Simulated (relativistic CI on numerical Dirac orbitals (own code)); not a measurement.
**Electric-dipole lines of Cm⁷⁸⁺**

Method of calculation: Dirac-Coulomb-Breit CI, orbitals from a KLI potential per configuration, model QED (radiative potential, 1s self-energy scaled to tabulated hydrogen-like ionisation energies), unscaled Slater integrals (own radial code, finite nucleus).

Configuration list (outside the closed core [Ne]): 3s2 3p6, 3s2 3p5 3d, 3s 3p6 3d, 3s2 3p5 4s, 3s2 3p5 4p, 3s2 3p5 4d, 3s2 3p5 4f, 3s 3p6 4s, 3p6 3d 4p, 3s 3p6 4p, 3s 3p6 4d, 3s 3p6 4f, 3s2 3p5 5s, 3s2 3p5 5p, 3s2 3p5 5d, 3s2 3p5 5f, 3s2 3p5 5g, 3s 3p6 5s, 3s2 3p5 6s, 3s 3p6 5p, 3s2 3p5 6p, 3s2 3p5 6d, 3p6 3d2, 3p5 3d3, 3p5 3d2 4s, 3p5 3d2 4p, 3p5 3d2 4d, 3p5 3d2 4f, 3p6 3d 4s, 3p5 3d 4s2, 3p5 3d 4s 4p, 3p5 3d 4s 4d, 3p5 3d 4s 4f. Double excitations out of closed p, d and f shells are left out; levels of such configurations are missing from the list, as are those of other unlisted configurations, and high levels can miss mixing partners. These lack a partner that the ground configuration has and come out too high: 3s2 3p5 5s, 3s2 3p5 5p, 3s2 3p5 5d, 3s2 3p5 5f, 3s2 3p5 5g.

| λ vac (Å) | Lower | Upper | A (s⁻¹) | log gf | S velocity/length |
| --- | --- | --- | --- | --- | --- |
| 2.3977 | 3s2 3p6 1S_0 [1] | 3s2 3p5 4d 1P°_1 [113] | 6.48e+14 | 0.22 | 0.97 |
| 2.5001 | 3s2 3p5 3d 3F°_2 [10] | 3s2 3p5 4f 3G_3 [177] | 6.30e+14 | 0.62 | 0.99 |
| 2.5022 | 3s2 3p5 3d 3P°_0 [2] | 3s2 3p5 4f 3D_1 [115] | 3.23e+14 | -0.04 | 0.97 |
| 2.5036 | 3s 3p6 3d 3D_1 [14] | 3s 3p6 4f 3F°_2 [189] | 5.67e+14 | 0.43 | 0.98 |
| 2.5054 | 3s2 3p5 3d 3P°_1 [3] | 3s2 3p5 4f 3D_2 [117] | 3.87e+14 | 0.26 | 0.98 |
| 2.5071 | 3s 3p6 3d 3D_2 [15] | 3s 3p6 4f 3F°_3 [190] | 6.24e+14 | 0.61 | 0.98 |
| 2.5073 | 3s2 3p5 3d 3D°_2 [5] | 3s2 3p5 4f 3F_3 [118] | 5.01e+14 | 0.52 | 0.99 |
| 2.5076 | 3s2 3p5 3d 3F°_3 [4] | 3s2 3p5 4f 3G_4 [116] | 6.25e+14 | 0.72 | 1.00 |
| 2.5221 | 3s2 3p5 3d 3D°_1 [11] | 3s2 3p5 4f 3F_2 [178] | 5.50e+14 | 0.42 | 0.99 |
| 2.6178 | 3s2 3p5 3d 3P°_2 [12] | 3s2 3p5 4f 3D_3 [179] | 6.15e+14 | 0.65 | 0.98 |
| 2.6199 | 3s2 3p5 3d 3F°_3 [13] | 3s2 3p5 4f 3G_4 [180] | 6.39e+14 | 0.77 | 0.99 |
| 2.6199 | 3s 3p6 3d 3D_3 [16] | 3s 3p6 4f 3F°_4 [191] | 6.41e+14 | 0.77 | 0.98 |
| 2.6215 | 3s2 3p5 3d 3F°_4 [6] | 3s2 3p5 4f 3G_5 [119] | 6.37e+14 | 0.86 | 1.00 |
| 2.6220 | 3s2 3p5 3d 1D°_2 [7] | 3s2 3p5 4f 1F_3 [120] | 5.32e+14 | 0.58 | 0.98 |
| 2.6267 | 3s2 3p5 3d 3D°_3 [8] | 3s2 3p5 4f 3F_4 [121] | 5.71e+14 | 0.73 | 0.99 |
| 2.6271 | 3s 3p6 3d 1D_2 [17] | 3s 3p6 4f 1F°_3 [192] | 6.12e+14 | 0.65 | 0.99 |
| 2.6468 | 3s2 3p5 3d 1P°_1 [9] | 3s2 3p5 4f 1D_2 [122] | 5.13e+14 | 0.43 | 1.00 |
| 6.1928 | 3s2 3p5 4f 3G_5 [119] | 3s2 3p5 5g 3H°_6 [217] | 1.74e+14 | 1.11 | 1.00 |
| 7.7355 | 3s2 3p5 3d 3F°_3 [4] | 3s 3p6 3d 3D_2 [15] | 3.58e+13 | 0.21 | 0.98 |
| 7.7393 | 3s2 3p5 3d 3F°_4 [6] | 3s 3p6 3d 3D_3 [16] | 3.28e+13 | 0.31 | 0.99 |

Terms are leading LS components. Brackets give the number of a level in order of energy, since labels repeat. The list gives strong lines, with weight on those to low levels, among the lowest 400 of 2050 levels, so that lines to higher ones, which can be the strongest, are missing. Levels whose partners in the same complex of configurations lie outside the list can be far off, and so can their lines. Rates are taken at the computed energies, electric ones in the length gauge. A velocity-to-length ratio far from 1 marks an uncertain rate.

At this charge energies of transitions that change n are usually good to better than 1 %, and those within a shell (Δn = 0) to a few per cent.

(1) From the table, what is the radiative lifetime of 3s2 3p5 4d 1P°_1?

## Answers

(1) The listed rates from this level add up to about 6.48e+14 s⁻¹, 100 % of its decay; with all channels τ = 1.54e-15 s.

LS names give the leading component of a level, which can be under half, so a name can repeat, a term be missing and a line seem to break the LS rules.

The calculation behind this took 3.9 s of wall time on one thread of Arm Neoverse V2. The host was shared, so the time is rough.
